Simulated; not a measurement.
Ru(fmdH)3 (C3H9N6Ru). The state is a doublet with charge 0. Geometry PBE0-D4/def2-SVP; atoms count from 1.

Cartesian coordinates in Å:
```
Ru 0.000 0.001 0.000
N 1.916 0.782 -0.092
C 1.592 1.668 -1.009
N 0.318 1.561 -1.325
H 2.791 0.850 0.412
H 2.291 2.400 -1.453
H -0.055 2.017 -2.147
N 0.006 -1.236 1.662
C -0.159 -0.235 2.500
N -0.229 0.907 1.849
H -0.122 -2.194 1.962
H -0.228 -0.338 3.599
H -0.150 1.790 2.335
N -0.132 -1.284 -1.621
C -1.433 -1.434 -1.491
N -1.881 -0.728 -0.475
H 0.347 -1.585 -2.459
H -2.062 -2.065 -2.146
H -2.810 -0.879 -0.104
```

In the def2 sets Ru takes a core potential; there is no spin–orbit coupling.

Question: Estimate the Mulliken populations from the PBE0/def2-TZVP orbitals of the program.

Answer: 
```
atom  charge (e)  spin (α − β)  d electrons
 Ru1        0.83          0.95         6.24
  N2       -0.44          0.02            –
  C3        0.11         -0.01            –
  N4       -0.44          0.02            –
  H5        0.20          0.00            –
  H6        0.10          0.00            –
  H7        0.20          0.00            –
  N8       -0.44          0.02            –
  C9        0.11         -0.01            –
 N10       -0.44          0.02            –
 H11        0.20          0.00            –
 H12        0.10          0.00            –
 H13        0.20          0.00            –
 N14       -0.44          0.02            –
 C15        0.11         -0.01            –
 N16       -0.44          0.02            –
 H17        0.20          0.00            –
 H18        0.10          0.00            –
 H19        0.20          0.00            –
```
Mulliken values depend strongly on the basis.

Question: Where does the spin sit?

Answer: Summed by element: Ru 0.95, N 0.09, C -0.03, H -0.01, of 1 unpaired in all. Largest on single atoms: Ru1 0.95, N16 0.02, N4 0.02.

Question: And the Mayer bond orders between heavy atoms (over 0.3)?

Answer: Ru1–N2 0.54 (2.07 Å); Ru1–N4 0.54 (2.07 Å); Ru1–N8 0.54 (2.07 Å); Ru1–N10 0.54 (2.07 Å); Ru1–N14 0.54 (2.07 Å); Ru1–N16 0.54 (2.07 Å); N2–C3 1.50 (1.32 Å); C3–N4 1.50 (1.32 Å); N8–C9 1.50 (1.32 Å); C9–N10 1.50 (1.32 Å); N14–C15 1.50 (1.32 Å); C15–N16 1.50 (1.32 Å).
